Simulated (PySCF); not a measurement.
NICS in rings of unrelated molecules.

Probes without a nucleus sit at each ring's centroid and 1 Å off its mean plane on both sides; NICS is minus the shielding there, NICSzz its component along the normal. Level: GIAO PBE0/pcSseg-1 (PySCF, non-relativistic, gas phase) on the GFN2-xTB geometries, one conformer each. Atom numbers follow the mapped SMILES.

Problem. Order these rings by mean NICS(1)zz, lowest (most negative) first (ppm).
A. ring C4–C5–C6–C8–C9–S10 in `[NH2:1][C:2](=[O:3])[C@@H:4]1[CH2:5][C:6](=[O:7])[CH2:8][CH2:9][S:10]1`
B. ring C3–C4–C5–C6–C7–C9 in `[N:1]#[C:2][c:3]1[cH:4][cH:5][cH:6][c:7]([OH:8])[c:9]1[F:10]`
C. ring Si5–C8–C9–N10 in `[F:1][C:2]([F:3])([F:4])[Si@@:5]1([CH2:6][SiH3:7])[CH2:8][CH2:9][NH:10]1`
D. ring C5–C6–C7–C8–C10–C11 in `[O:1]=[P:2]([OH:3])([OH:4])[c:5]1[cH:6][cH:7][c:8]([Cl:9])[cH:10][cH:11]1`
E. ring C2–C3–P4–C5–C7 in `[CH3:1][c:2]1[cH:3][p-:4][c:5]([SiH3:6])[cH:7]1` (charge -1)
F. ring Si4–C5–C6–Si7–N8 in `[CH3:1][SiH2:2][O:3][Si@H:4]1[CH:5]=[CH:6][SiH2:7][NH:8]1`
G. ring Si2–C6–Si7–C8 in `[CH3:1][Si:2]1([N:3]([SiH3:4])[SiH3:5])[CH2:6][SiH2:7][CH2:8]1`

Solution. E (-28.7), D (-26.8), B (-25.2), F (-3.2), A (0.2), C (1.2), G (3.3).

```tsv
SMILES	ring	NICS(0)	NICS(1)	NICS(1)zz	HOMA	rms pucker (Å)	ring atoms with four or more neighbours
Cc1c[p-]c([SiH3])c1	5-membered ring with P; formal bonds all aromatic	-11.7	-11.2	-28.7	0.83	0.00	0
O=P(O)(O)c1ccc(Cl)cc1	6-membered carbocycle; formal bonds all aromatic	-9.1	-11.2	-26.8	1.00	0.00	0
N#Cc1cccc(O)c1F	6-membered carbocycle; formal bonds all aromatic	-11.2	-11.1	-25.2	0.99	0.00	0
C[SiH2]O[Si@H]1C=C[SiH2]N1	5-membered ring with N and 2 Si; formal bonds 1 double, 4 single	-3.5	-3.0	-3.2	–	0.01	2
NC(=O)[C@@H]1CC(=O)CCS1	6-membered ring with S; formal bonds all single	-1.2	-1.8	0.2	–	0.26	4
FC(F)(F)[Si@@]1(C[SiH3])CCN1	4-membered ring with N and Si; formal bonds all single	-5.0	-1.1	1.2	–	0.05	3
C[Si]1(N([SiH3])[SiH3])C[SiH2]C1	4-membered ring with 2 Si; formal bonds all single	0.2	-1.3	3.3	–	0.00	4
```

NICS(0) gives another order. The isotropic NICS(1) gives another order. HOMA uses Krygowski's 1993 parameters; it is left out where a ring has a four-coordinate atom, a triple bond, no multiple bond or a kind of bond without parameters. NICS(1) and NICS(1)zz are means over the two faces.

Time and hardware: 7 timed runs behind this (PBE0/pcSseg-1 NMR shielding; inputs of 14 to 23 atoms) needed 31 s to 3.3 min of wall time each (median 90 s), on one thread of various Arm Neoverse and Intel Xeon processors (where recorded). Some hosts were shared with other jobs.
